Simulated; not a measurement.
Exchange energies: the exact (Fock) value of the Kohn-Sham orbitals and density-functional approximations, as 100 (|E| - |E exact|)/|E exact|, negative where the magnitude is too small. Species: Lr2+ [Rn] 5f14 7s1; Eu+ [Xe] 4f7 6s1; Zn+ [Ar] 3d10 4s1; Cn [Rn] 5f14 6d10 7s2; Ac2+ [Rn] 7s1. All-electron calculation, non-relativistic Kohn-Sham, LDA (Slater exchange, Perdew-Wang correlation), spin-polarised, spherical densities, point nucleus. Program: a radial shooting solver on a logarithmic mesh with Libxc functionals. Every spin shell is full or empty, so the densities are truly spherical. Functionals are evaluated on that one density, not self-consistently.

| functional | Lr2+ | Eu+ | Zn+ | Cn | Ac2+ |
|---|---|---|---|---|---|
| exact (hartree) | -519.379 | -230.122 | -69.2495 | -595.151 | -407.973 |
| LDA | -3.35 | -4.19 | -5.66 | -3.28 | -3.67 |
| B88 | +0.09 | +0.20 | +0.41 | +0.02 | +0.03 |
| PW91 | +0.07 | +0.17 | +0.36 | +0.01 | +0.01 |
| AM05 | -3.19 | -3.93 | -5.12 | -3.14 | -3.49 |
| B86b | +0.01 | +0.15 | +0.43 | -0.05 | -0.04 |
| G96 | +0.51 | +0.56 | +0.64 | +0.46 | +0.44 |
| APBE | +0.23 | +0.43 | +0.82 | +0.16 | +0.19 |
| r2SCAN | -0.22 | -0.04 | +0.22 | -0.27 | -0.24 |
| MS2 | -0.65 | -0.50 | -0.08 | -0.70 | -0.71 |

Run times: 5 timed runs behind this took 0.19 to 0.39 s of wall time each (median 0.33 s), on one thread (processor not recorded).
